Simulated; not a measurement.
The mendelevium ion Md96+, configuration [He] 2s2 2p0.75 3s0.25 (fractional occupations, a model configuration).

All-electron calculation, scalar-relativistic Kohn-Sham, PBE, spin-polarised, spherical densities, finite nucleus; open shells are filled with parallel spins first (spin-orbit coupling, left out, can overturn this in heavy ions); Fermi nuclear charge, rms radius 5.89 fm (estimated from 0.836 A^(1/3) + 0.57 fm). Program: a radial shooting solver on a logarithmic mesh with Libxc functionals.

Energy parts (eV):
total: -441524.21
kinetic: 623486.84
electron-nucleus: -1072546.93
Hartree: 10885.90
exchange-correlation: -3350.02

Orbitals (lengths in bohr, moments of r in powers of bohr; <r^-3> diverges for s and p1/2):
| orbital | occ. | eigenvalue (eV) | <r^-3> |
|---|---|---|---|
| 1s up | 1 | -160038.3 | - |
| 1s down | 1 | -160013.3 | - |
| 2s up | 1 | -40542.02 | - |
| 2s down | 1 | -40489.66 | - |
| 2p up | 0.75 | -34959.89 | 78000 |
| 2p down | 0 | -34904.33 | 77960 |
| 3s up | 0.25 | -16965.19 | - |
| 3s down | 0 | -16932.41 | - |

The highest occupied level is 3s up at -16965.2 eV. The configuration is held as typed, so some empty levels lie below it. The electron density at the nucleus is 1.456e+07 e/bohr^3 (large components only).

Time and hardware: the run behind this needed 0.11 s on one thread (processor not recorded).
